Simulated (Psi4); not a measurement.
C₄H₃O, doublet, geometry from GFN2-xTB. Base run: SVWN/STO-3G (Psi4).

Here is a job for Psi4.
```
memory 2 GB

molecule mol {
0 2
O    -0.004073    0.072020    1.177792
C     0.015234    1.111495    0.364397
C    -0.017204   -1.024409    0.385746
C     0.015903    0.776725   -0.944358
C    -0.005819   -0.651630   -0.923541
H    -0.033807   -1.981462    0.866997
H     0.029378    1.419638   -1.797265
H    -0.011668   -1.287424   -1.785535
}

set {
  basis sto-3g
  reference uks
}

energy('svwn')
print_variables()
```

The base run was repeated with changes; each row names its change, and settings that it needs were set with it.

```csv
change,ΔE vs base (mEh),point group used,SCF cycles
base,0.000,c1,10
"molecule keys = symmetry c1, no_reorient, no_com",0.000,c1,10
molecule keys = no_reorient,0.000,c1,10
jitter_ang = 0.002,0.167,c1,10
molecule keys = symmetry c1,0.000,c1,10
```

Open shells are given as the SCF converged; they aren't shown to be the lowest states, and a large step between rows can be another state.
